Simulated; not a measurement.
Values are calculated unless marked as measured or tabulated.
All-electron atom: Ts87+ in [Ar] 3d10 4s2 (not the ground configuration). Level of theory: scalar-relativistic Kohn-Sham, PBE, spin-unpolarised, spherical densities, finite nucleus; Fermi nuclear charge, rms radius 6.13 fm (estimated from 0.836 A^(1/3) + 0.57 fm) (a radial shooting solver on a logarithmic mesh with Libxc functionals).

Unscreened Slater integrals over Kohn-Sham orbitals (hartree).

integral,value
"F0(4s,4s)",4.6093
"F0(4s,3d)",5.6569
"G2(4s,3d)",0.64304
"F0(4s,3p)",5.5737
"G1(4s,3p)",0.65375
"F0(4s,3s)",5.6899
"G0(4s,3s)",0.47022
"F0(3d,3d)",9.1058
"F2(3d,3d)",4.6781
"F4(3d,3d)",3.0196
"F0(3d,3p)",8.6121
"F2(3d,3p)",4.1396
"G1(3d,3p)",4.5413
"G3(3d,3p)",3.0066
"F0(3d,3s)",9.0869
"G2(3d,3s)",4.0932
"F0(3p,3p)",8.3551
"F2(3p,3p)",4.1235
"F0(3p,3s)",8.7336
"G1(3p,3s)",5.5649
"F0(3s,3s)",9.2031

The run behind this needed 0.12 s of wall time on one thread (processor not recorded).
